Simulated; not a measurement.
Geometry optimisation, RHF/def2-SVP.

Input file:

```yaml
crystal:
  periodic: [false, false, false]
  atoms:
    - { symbol: C, position_ang: [1.1577, 0.4351, 2.1853] }
    - { symbol: Al, position_ang: [1.5875, -0.1183, 0.335] }
    - { symbol: C, position_ang: [2.99991, -1.53021, -0.03825] }
    - { symbol: In, position_ang: [2.1336, -2.52946, -1.75022] }
    - { symbol: C, position_ang: [2.61947, -2.90875, 0.4098] }
    - { symbol: C, position_ang: [2.90169, -3.13528, 1.90615] }
    - { symbol: H, position_ang: [0.4023, 1.3119, 2.1191] }
    - { symbol: H, position_ang: [0.7036, -0.3525, 2.7248] }
    - { symbol: H, position_ang: [2.0255, 0.8486, 2.7398] }
    - { symbol: H, position_ang: [0.89869, 0.68895, -0.85602] }
    - { symbol: H, position_ang: [3.97488, -1.17785, 0.38041] }
    - { symbol: H, position_ang: [3.08277, -2.37882, -1.99856] }
    - { symbol: H, position_ang: [1.54922, -3.19341, 0.21758] }
    - { symbol: H, position_ang: [2.66656, -4.18889, 2.20277] }
    - { symbol: H, position_ang: [4.00863, -2.9513, 2.10493] }
    - { symbol: H, position_ang: [2.27563, -2.44278, 2.55291] }
basis:
  gaussian: { orbitals: def2-SVP }
hamiltonian:
  xc: hf
relax:
  f_tol: 0.015
  max_steps: 40
output:
  orbitals: {}
```

Command:

```bash
$ dft run input.yaml --threads 2 --pin off --max-ram 3072MiB --backend cpu --events-out ev --progress --plain --runs-dir out
```

Question: Where does it end, and by what steps?

Answer: It did not converge within its limit. After 39 steps the energy has fallen by 17.696 eV; H13 moved furthest, 2.13 Å. The start is strongly strained (largest force component 50 eV/Å), so its close contacts needn't be bonds. Parted: Al2–In4, C3–In4, In4–C5, In4–H13.

```
step  energy less start (eV)  largest force component (eV/Å)  accepted
   0                  0.0000                          50.379       yes
   2                -14.4420                           4.476       yes
   4                -16.3209                           1.089       yes
   6                -16.9304                           0.632       yes
   8                -17.2633                           0.368       yes
  10                -17.4493                           0.257       yes
  12                -17.5335                           0.307       yes
  14                -17.5708                           0.348       yes
  16                -17.5928                           0.400       yes
  18                -17.6269                           0.210       yes
  20                -17.6422                           0.201       yes
  22                -17.6508                           0.114       yes
  24                -17.6540                           0.067       yes
  26                -17.6562                           0.066       yes
  28                -17.6577                           0.082       yes
  30                -17.6605                           0.116       yes
  32                -17.6649                           0.150       yes
  34                -17.6711                           0.222       yes
  36                -17.6736                           0.341        no
  38                -17.6900                           0.045       yes
  39                -17.6957                           0.105       yes
```

```xyz
16
Properties=species:S:1:pos:R:3
C 0.493 0.764 1.808
Al 2.053 0.335 0.683
C 2.984 -1.388 0.807
In 1.644 -2.003 -2.399
C 2.564 -2.400 1.577
C 3.246 -3.723 1.770
H -0.366 1.052 1.195
H 0.175 -0.052 2.462
H 0.720 1.625 2.446
H 2.648 1.429 -0.302
H 3.921 -1.562 0.275
H 3.024 -3.202 -2.722
H 1.642 -2.286 2.145
H 2.582 -4.543 1.488
H 4.158 -3.798 1.180
H 3.498 -3.872 2.823
```

Run time: 2.2 min on 2 threads of Arm Neoverse V2, on a shared host, peak memory 0.46 GiB.
